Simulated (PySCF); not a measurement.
C2H4BFO2, SMILES O[C@@H]1COB1F. Heavy atoms are numbered as in [OH:1][C@@H:2]1[CH2:3][O:4][B:5]1[F:6]. Hydrogens are named by the atom that carries them.

Geometry optimised at PBE0-D3(BJ)/def2-SVP. The structure was generated by enumeration; whether it is a known compound was not checked. Other conformers were not sampled.

The numbers are results of PySCF with PBE0/def2-TZVP, not measurements.

Atomic charges (e), one atom of each kind:

| atom | IAO | Löwdin | meta-Löwdin |
|---|---|---|---|
| O1 (OH) | -0.54 | 0.01 | -0.52 |
| C2 (CH) | -0.10 | -0.29 | -0.04 |
| C3 (CH2) | ___ | -0.19 | -0.01 |
| O4 | ___ | 0.36 | -0.40 |
| B5 | 0.62 | -0.84 | 0.52 |
| F6 | -0.30 | 0.34 | -0.28 |
| H on O1 | ___ | 0.18 | 0.34 |
| H on C2 | ___ | 0.17 | 0.13 |
| H on C3 | 0.15 | 0.13 | 0.12 |

Some entries are withheld; supply them. (The exact figures need the calculation; the answer reports its results.)


- C3 (CH2), IAO: -0.06
- O4, IAO: -0.43
- H on O1, IAO: 0.36
- H on C2, IAO: 0.16

Computed Mayer and Wiberg (Löwdin basis) orders of the bonds:
| bond | Mayer | Wiberg |
|---|---|---|
| O1–C2 | 1.06 | 1.61 |
| C2–C3 | 0.96 | 1.12 |
| C3–O4 | 0.94 | 1.26 |
| C2–B5 | 1.00 | 1.10 |
| O4–B5 | 1.33 | 1.85 |
| B5–F6 | 1.19 | 2.11 |
